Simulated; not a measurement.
## C3H2F4 ((1e)-1,3,3,3-tetrafluoro-1-propene): the electronic atomisation energy, rung by rung

C3H2F4: 9 atoms, total charge 0, spin state singlet. As SMILES, `F/C=C/C(F)(F)F`. The coordinates come from a PBE0-D4/def2-TZVP relaxation.

Quantity: the electronic atomisation energy, in eV. The values are calculated. Electronic energies at fixed atoms, without zero-point motion or spin-orbit coupling.

```json
{"level": "HF/6-31G* (spherical functions)", "kind": "Hartree–Fock", "program": "unnamed code", "value (eV)": "27.40"}
{"level": "r2SCAN/6-31G* (spherical functions)", "kind": "meta-GGA", "program": "unnamed code", "value (eV)": "40.22"}
{"level": "B3LYP/6-31G* (spherical functions)", "kind": "global hybrid", "program": "unnamed code", "value (eV)": "39.64"}
{"level": "BHLYP/6-31G* (spherical functions)", "kind": "global hybrid", "program": "unnamed code", "value (eV)": "37.45"}
{"level": "PBE0/6-31G* (spherical functions)", "kind": "global hybrid", "program": "unnamed code", "value (eV)": "40.25"}
{"level": "r2SCAN0/6-31G* (spherical functions)", "kind": "hybrid meta-GGA", "program": "unnamed code", "value (eV)": "38.87"}
{"level": "PBE-QIDH/6-31G* (spherical functions)", "kind": "double hybrid", "program": "unnamed code", "value (eV)": "38.91"}
{"level": "CCSD/6-31G* (spherical functions)", "kind": "coupled cluster or CI", "program": "unnamed code", "value (eV)": "36.37"}
```

The values span 27.40 to 40.25 eV.

Time and hardware: 31 timed runs behind this took 0.04 to 51 s of wall time each (median 0.32 s), on one thread of Arm Neoverse V1. Launch command of the longest: `dft run input.yaml --threads 1 --pin off --max-ram 3480MiB --events-out events.jsonl --progress --plain --runs-dir runs`. The hosts were shared with other jobs. The program was a development build.
